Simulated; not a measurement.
A structure relaxed at r2SCAN-D4/def2-SVP, charge 0, singlet:

```xyz
11

Ga   -2.244   -0.123    0.109
H    -3.403    0.896   -0.048
H    -2.235   -1.683    0.041
O    -0.669    0.652    0.434
C     0.553   -0.037    0.581
C     1.467    0.225   -0.603
H     1.040    0.316    1.511
H     0.398   -1.131    0.699
H     2.448   -0.255   -0.460
H     1.023   -0.167   -1.533
H     1.622    1.308   -0.732
```

Q: Give its formula, name or SMILES.

A: GaH2(OEt) (C₂H₇GaO).

Q: Summarise the bond lengths by kind (pairs closer than 1.2 times the sum of covalent radii, bridged metal pairs left out).

A: 1 × C–O 1.41 Å; 1 × Ga–O 1.79 Å; 1 × C–C 1.52 Å; 5 × C–H 1.10 to 1.11 Å; 2 × Ga–H 1.55 to 1.56 Å.

The r2SCAN-D4/def2-SVP relaxation behind this (11 atoms in its input) took 1.8 min of wall time on 4 threads of Intel Xeon at 2.5 GHz. The host was shared, and the program was a development build.
